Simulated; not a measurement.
The numbers below are computed, except where a source is named.
Problem. Coulomb parameter of the 6d shell of the hassium ion Hs+ in the model configuration [Rn] 5f14 6d6 7s1, as a second difference U = [E(n + 1) + E(n - 1) - 2 E(n)] / (1)^2 with all orbitals relaxed. "Bare": the charge of the atom changes with n. "Screened": the 7s shell takes up the change at fixed total charge, which measures U(6d,6d) + U(7s,7s) - 2 U(6d,7s). Code: a radial shooting solver on a logarithmic mesh with Libxc functionals. Model: scalar-relativistic Kohn-Sham, PBEsol, spin-unpolarised, spherical densities, finite nucleus; Fermi nuclear charge, rms radius 5.97 fm (estimated from 0.836 A^(1/3) + 0.57 fm). Estimate both.

Solution. U(bare) = 9.358 eV, U(screened by 7s) = 0.392 eV, against the Slater integral F0(6d,6d) = 12.377 eV with frozen orbitals.

Time and hardware: 5 timed runs behind this needed 0.15 to 0.21 s of wall time each (median 0.2 s), on one thread (processor not recorded).
